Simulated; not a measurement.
Frontier orbitals of C₂H₉AlAsCl, SMILES `[CH3][Al-]([CH3])([Cl])[AsH3+]`.

Z-matrix (Å, degrees):
```
C
Al 1 1.955
H 1 1.094 2 112.4
H 1 1.095 2 112.1 3 122.0
H 1 1.095 2 110.1 3 -119.0
C 2 1.955 1 123.4 3 -166.5
Cl 2 2.148 1 115.5 3 41.2
As 2 2.704 1 99.5 3 -58.5
H 6 1.095 2 112.2 1 44.7
H 6 1.094 2 112.3 1 166.6
H 6 1.095 2 110.1 1 -74.4
H 8 1.509 2 121.1 1 -126.8
H 8 1.506 2 117.8 1 114.3
H 8 1.510 2 121.4 1 -4.9
```

The species carries charge 0 and has multiplicity 1. Correlated methods include outer-core shells of As, which these sets cover unevenly. Scalar relativity is left out up to krypton. Geometry: relaxed with PBE0-D4/def2-TZVP. Basis def2-TZVPP.

| functional | HOMO (eV) | LUMO (eV) | gap (eV) |
| --- | --- | --- | --- |
| PBE | -6.12 | -1.20 | 4.92 |
| r2SCAN | -6.39 | -0.98 | 5.41 |
| PBE0 | -7.38 | -0.38 | 7.00 |
| B3LYP | -7.18 | -0.60 | 6.58 |
| r2SCANh | -6.86 | -0.68 | 6.18 |
| r2SCAN0 | -7.57 | -0.24 | 7.33 |
| BHLYP | -8.57 | 0.49 | 9.06 |
| CAM-B3LYP | -8.76 | 0.66 | 9.42 |
| LC-ωPBE | -10.11 | 1.81 | 11.92 |
| ωB97M-V | -9.62 | 1.42 | 11.04 |

A quarter of exact exchange (PBE0) shifts PBE's HOMO by −1.26 eV and its LUMO by +0.83 eV; full exchange at long range (ωB97M-V) shifts them by −3.50 and +2.63 eV. The gap opens from 4.92 to 11.04 eV, since occupied levels lose self-interaction and empty ones feel all the electrons. A positive LUMO is unbound and depends on the basis.

B3LYP here is the variant with VWN-RPA as its local correlation; programs differ in this. LC-ωPBE has ω = 0.4 bohr⁻¹.

Wall-clock times of runs on this molecule (14 atoms): LC-wPBE/def2-TZVPP single point, 3.5 s; PBE0-D4/def2-TZVPP single point, 4.7 s; B97M-V/def2-TZVPP single point, 10 s; wB97M-V/def2-TZVPP single point, 16 s; PBE0-D4/def2-TZVP relaxation, 27 s; PBE0-D4/def2-TZVP vibrational analysis, 4.6 min. They ran on 4 threads of Intel Xeon Platinum 8488C. The hosts were shared, and the program was a development build.
